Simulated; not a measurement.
# One reagent, a row of partners

Four-centre ligand exchange: BNH₄O₂ ([NH2][B]([OH])[OH]) meets different reagents, and the same bond of it breaks. Each row is one chosen step, not always the lowest open to these reactants.

Gas-phase electronic energies, without zero-point energy, by CCSD(T) at an estimated basis limit (MP2 extrapolated from triple and quadruple zeta, plus CCSD(T) − MP2 in triple zeta); the program, def2-TZVPP and QZVPP, frozen cores, on PBE0-D4/def2-TZVP structures. Extrapolation: Hartree–Fock as exp(−7.88 √X), correlation as X^−2.97. All energies, in kcal/mol, count from the separated reactants, without counterpoise correction; the start and end structures are the complexes reached by relaxing down from the saddle, and deeper ones may exist. Brackets give SMILES, or, where every atom is bracketed, only which atoms are joined. Steps whose reference was doubtful or whose search ended elsewhere are left out.

| reactants | products | broken | formed | start structure | saddle | end structure | saddle by PBE-D4/TZ |
| --- | --- | --- | --- | --- | --- | --- | --- |
| BNH₄O₂ ([NH2][B]([OH])[OH]) + H₂S | BH₃SO₂ ([OH][B]([OH])[SH]) + NH₃, still joined by a dative B–N bond | B–N, H–S | B–S, H–N | -3.58 | 24.77 | 2.30 | 16.64 |
| BNH₄O₂ ([NH2][B]([OH])[OH]) + AsH₃ | BAsH₄O₂ ([OH][B]([OH])[AsH2]) + NH₃, still joined by a dative B–N bond | As–H, B–N | As–B, H–N | -3.29 | 38.94 | 13.03 | 31.61 |
| BNH₄O₂ ([NH2][B]([OH])[OH]) + CH₄ | CH₅BO₂ ([CH3][B]([OH])[OH]) + NH₃, still joined by a dative B–N bond | B–N, C–H | B–C, H–N | -1.64 | ? | 19.48 | 55.82 |

Problem. What is the height of the saddle for BNH₄O₂ ([NH2][B]([OH])[OH]) + CH₄? (To be estimated.)

Solution. Computed: 65.18 kcal/mol relative to the separated reactants, the highest of the series; above its start structure the barrier is 65.18 − (-1.64) ≈ 66.82 kcal/mol.

Problem. How do the PBE-D4 saddles lie against the coupled-cluster estimate?

Solution. All lower, by 7.32 to 9.35 kcal/mol.

No T1 diagnostic of these runs exceeds 0.013. The filled d shells of As are correlated in sets not built for that, so values that involve them are less sure.

For scale, one of the runs: CCSD(T)/def2-TZVPP, 270 basis functions, launched by `dft run in.yaml --threads 8 --pin off --events-out ev --progress --plain --max-ram 19148MiB`. The run took 3.6 min on 8 CPU threads of an Arm Neoverse V1 (shared host), with 7.6 GiB of host memory at its peak.
